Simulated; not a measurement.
Spin states of InCl2 ([Cl][In][Cl]). Each multiplicity (2, 4) was relaxed separately from this start (or a copy with other small noise):

```xyz
3

In     0.5426    -0.0503     0.6388
Cl     1.2743     0.3736    -1.6264
Cl    -1.8169    -0.3233     0.9876
```

Charge 0. Energies are electronic, without zero-point terms. Only these multiplicities were tried. The multiplicity alone is fixed; the spatial state is the one that the search reached.

Task: Which multiplicity is lowest with PBE/def2-TZVP with def2 ECPs (unrestricted), and by how much?

Result: Doublet < quartet. The doublet lies lowest; the quartet follows 111.7 kcal/mol above it.

| state | ΔE (kcal/mol) | <S²> | point group | bonding | Hessian |
|---|---|---|---|---|---|
| doublet | 0.0 | 0.75 | C2v | same bonds, bent, 121° | minimum |
| quartet | 111.7 | 3.75 | C2v | same bonds, bent, 109° | minimum |

- doublet: distances In1–Cl2 2.387 Å, In1–Cl3 2.387 Å; angles at In1 121°.
- quartet: distances In1–Cl2 2.554 Å, In1–Cl3 2.554 Å; angles at In1 109°.

Spin–orbit coupling is left out, which matters for heavy atoms.
